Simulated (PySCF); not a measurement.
Isomers of C5H12BN, from PBE0-D3(BJ)/def2-SVP geometry optimisation, gas phase (PySCF 2.14.0). One conformer each, no zero-point energy, no frequencies.

Problem. Which is lower in electronic energy at this level?
A. B(CNMe)Me3, `C[N+]#[C-]->B(C)(C)C`: A = 3824, B = 1315, C = 1314 MHz, dipole 6.40 D
B. `[NH2:1][BH:2][CH:3]1[CH2:4][CH2:5][CH2:6][CH2:7]1` with N1–B2–C3–C4 122°, B2–C3–C4–C5 164°, C3–C4–C5–C6 -32°, C4–C5–C6–C7 9°, C5–C6–C7–C3 17°: A = 5935, B = 1535, C = 1340 MHz, dipole 1.92 D

Solution. B. That is `NBC1CCCC1`, 47.5 kcal/mol below the other.

```tsv
SMILES	mapped SMILES	E (Eh)	relative (kcal/mol)	relative (kJ/mol)	dipole (D)
NBC1CCCC1	[NH2:1][BH:2][CH:3]1[CH2:4][CH2:5][CH2:6][CH2:7]1	-276.88384	0.0	0.0	1.92
C[N+]#[C-]->B(C)(C)C	–	-276.80820	47.5	198.6	6.40
```

Of two timed runs behind this (PBE0-D3(BJ)/def2-SVP geometry optimisation; inputs of 19 atoms), the shorter took 78 s of wall time and the longer 90 s, on one thread of Arm Neoverse V1 (where recorded). Some hosts were shared with other jobs.
